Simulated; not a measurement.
Si(NCO)4 (SiC₄N₄O₄). Total charge 0; triplet. Geometry r2SCAN-D4/def2-SVP, that of the neutral singlet; atoms count from 1.

```
atom   x (Å)   y (Å)   z (Å)
 Si1   0.000   0.000   0.000
  N2  -0.730  -0.802  -1.303
  C3  -1.264  -1.364  -2.222
  O4  -1.782  -1.911  -3.116
  N5   1.676  -0.251  -0.050
  C6   2.867  -0.420  -0.070
  O7   4.024  -0.585  -0.090
  N8  -0.619  -0.608   1.456
  C9  -1.049  -1.054   2.487
 O10  -1.467  -1.486   3.489
 N11  -0.326   1.660  -0.104
 C12  -0.554   2.838  -0.195
 O13  -0.776   3.982  -0.283
```

Single mean-field runs in def2-TZVP are fitted with def2-universal-jkfit. At PBE0-D4/def2-TZVP a singlet of charge 0 lies 6.53 eV below the triplet at the same geometry.

Problem. Estimate the Mulliken populations from the PBE0/def2-TZVP orbitals of the program.

Solution. 
```json
{"atom": "Si1", "charge (e)": "0.28", "spin (α − β)": "0.21"}
{"atom": "N2", "charge (e)": "-0.20", "spin (α − β)": "0.02"}
{"atom": "C3", "charge (e)": "0.32", "spin (α − β)": "0.02"}
{"atom": "O4", "charge (e)": "-0.20", "spin (α − β)": "0.02"}
{"atom": "N5", "charge (e)": "-0.20", "spin (α − β)": "0.02"}
{"atom": "C6", "charge (e)": "0.32", "spin (α − β)": "0.02"}
{"atom": "O7", "charge (e)": "-0.20", "spin (α − β)": "0.02"}
{"atom": "N8", "charge (e)": "-0.03", "spin (α − β)": "0.65"}
{"atom": "C9", "charge (e)": "0.15", "spin (α − β)": "0.46"}
{"atom": "O10", "charge (e)": "-0.11", "spin (α − β)": "0.54"}
{"atom": "N11", "charge (e)": "-0.21", "spin (α − β)": "-0.02"}
{"atom": "C12", "charge (e)": "0.31", "spin (α − β)": "0.02"}
{"atom": "O13", "charge (e)": "-0.21", "spin (α − β)": "0.01"}
```
Mulliken values depend strongly on the basis.

Problem. Where does the spin sit?

Solution. Summed by element: Si 0.21, N 0.67, C 0.52, O 0.60, of 2 unpaired in all. Largest on single atoms: N8 0.65, O10 0.54, C9 0.46.

Problem. And the Mayer bond orders between heavy atoms (over 0.3)?

Solution. Si1–N2 1.17 (1.70 Å); Si1–N5 1.17 (1.70 Å); Si1–N8 1.20 (1.70 Å); Si1–N11 1.18 (1.70 Å); N2–C3 2.00 (1.20 Å); C3–O4 2.12 (1.17 Å); N5–C6 2.00 (1.20 Å); C6–O7 2.12 (1.17 Å); N8–C9 1.62 (1.20 Å); C9–O10 1.84 (1.17 Å); N11–C12 2.01 (1.20 Å); C12–O13 2.12 (1.17 Å).
